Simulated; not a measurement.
Seven cases of atomisation energy with Al to Br (electronic energies, kcal/mol); geometries: B3LYP-D3(BJ)/def2-TZVP. The cases were drawn at random from those of this class that have a high level and all functionals, leaving out states under which another spin lies or may lie. Left out are anions, K, Ca, elements past Kr, ionisation of Li, Na and Mg, pi-pi* triplets of linear molecules and other triplets made from a closed-shell parent. Runs that doubt their state, and full CI more than 15 mEh from coupled cluster, are set aside; a case stays where another high level and all functionals remain. AFQMC serves as high level only in triple zeta or larger, with a steady walk, a bar under 0.8 kcal/mol and agreement with other high levels or trials where they ran; where none ran, an unstable determinant or (outside 3d species) a high T1 diagnostic also bars it, so strongly correlated cases are thinned. No case was kept or dropped by the size of a functional's miss. High levels with a bar over 0.5 kcal/mol are left out too, and the seventh case lies inside the range of the six. Affinities count positive where energy is released, gaps as the second state minus the first. PBE is by the program in def2-TZVPD. High levels: P = CCSD(T)/CBS(cc-pV(T+d)Z,cc-pV(Q+d)Z) + [CCSDT(Q) - CCSD(T)]/cc-pV(D+d)Z + core + X2C; Q = CCSD(T)/CBS(cc-pVQZ,cc-pV5Z) + [CCSDT(Q) - CCSD(T)]/cc-pVDZ; R = CCSD(T)/CBS(cc-pVTZ,cc-pVQZ) + [CCSDT(Q) - CCSD(T)]/cc-pVDZ; S = CCSD(T)/CBS(cc-pVTZ,cc-pVQZ) + [CCSDT(Q) - CCSD(T)]/cc-pVTZ; T = CCSD(T)/CBS(def2-TZVPP,def2-QZVPP) + [CCSDT(Q) - CCSD(T)]/def2-TZVPP. UHF or UKS for unpaired electrons; spin-orbit terms are left out. Cores are frozen in correlated methods (noble-gas shells, and filled d and f shells in the p block). Rows without X2C or -DK are non-relativistic. CBS(X,Y): correlation extrapolated as X^-3, Hartree-Fock from the larger set (Q,5: extrapolated as (X+1)exp(-9√X)). A bracket is a step between two methods taken in the basis named. Functionals run without relativity, which enters their misses. 'core' is core correlation in cc-pwCVTZ (1s frozen past Ne), 'X2C' scalar relativity in cc-pVTZ-DK, both at CCSD(T). Where a partner has so few electrons that a lower coupled-cluster level is exact, that level stands in. The T1 diagnostic of H3GeOSe ([O][Se][GeH3], doublet) reaches 0.048 in the sets run.

```tsv
case	PBE	level	high level
H3GeSeO (SMILES [O][Se][GeH3], doublet)	368.9	R	357.8
GeH3SeF (SMILES F[Se][GeH3])	359.0	Q	356.4
GePH4 (SMILES [GeH3][PH], doublet)	340.0	T	342.3
H4BSiO (SMILES O[B][SiH3], doublet)	540.1	P	536.0
GeHSF (SMILES [F][Ge][SH])	302.8	T	295.5
AlNH5Cl (SMILES N.[Cl][AlH2])	570.7	P	579.6
CH5Ge (SMILES [GeH2][CH3], doublet)	506.2	S	withheld
```

Task: Fit a straight line from PBE to the high level over the first six rows by least squares, predict the seventh, and compare with the calculation.

Result: Means: PBE 413.58, high level 411.27. Sxx = 63355.5, Sxy = 65512.5, slope 1.0340, intercept -16.38 kcal/mol; residual standard deviation 6.7 kcal/mol. Seventh row: 1.0340·(506.2) -16.38 = 507.0 kcal/mol. The calculation gave 506.8 kcal/mol: the line differs from it by +0.2, PBE itself by -0.6.
